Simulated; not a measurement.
Reactions of C₄H₆O (`C#CCOC`).

Calculated with an electronic-structure code (gas phase, PBE0-D4/def2-TZVP geometries, no zero-point term in ΔE). CBS: MP2 limit from def2 TZ/QZ plus the TZ coupled-cluster correction, frozen cores. This one scheme is used for every species. DFT in def2-TZVPP. No spin–orbit coupling; open shells (•) take unrestricted orbitals. Each species was taken in one conformer, which may not be the lowest.

```json
{"reaction": "`C#CCOC` → `C=COC=C`", "CCSD/CBS(def2) (eV)": "-0.84", "PBE-D4 (eV)": "-1.07", "CCSD(T)/CBS(def2) (eV)": "-0.87"}
{"reaction": "`C#CCOC` + `COC(=O)O` → `C#CCOC(=O)OC` + CH₃OH", "CCSD/CBS(def2) (eV)": "0.09", "PBE-D4 (eV)": "0.11", "CCSD(T)/CBS(def2) (eV)": "0.08"}
{"reaction": "`C#CCOC` + `O=CO` → `COCOC=O` + `C#C`", "CCSD/CBS(def2) (eV)": "0.27", "PBE-D4 (eV)": "0.34", "CCSD(T)/CBS(def2) (eV)": "0.26"}
{"reaction": "`C#CCOC` → `[CH3]`• + `C#CC[O]`•", "CCSD/CBS(def2) (eV)": "3.84", "PBE-D4 (eV)": "3.78", "CCSD(T)/CBS(def2) (eV)": "3.97"}
```

Largest T1 diagnostic: 0.019, for `C#CC[O]`•.

Wall-clock times of runs on species here: PBE0-D4/def2-TZVP vibrational analysis (9 runs), 3.1 s to 3.2 min each. They ran on 2 to 4 threads of various AMD EPYC, Arm Neoverse and Intel Xeon processors (where recorded). Some shared hosts; development build.
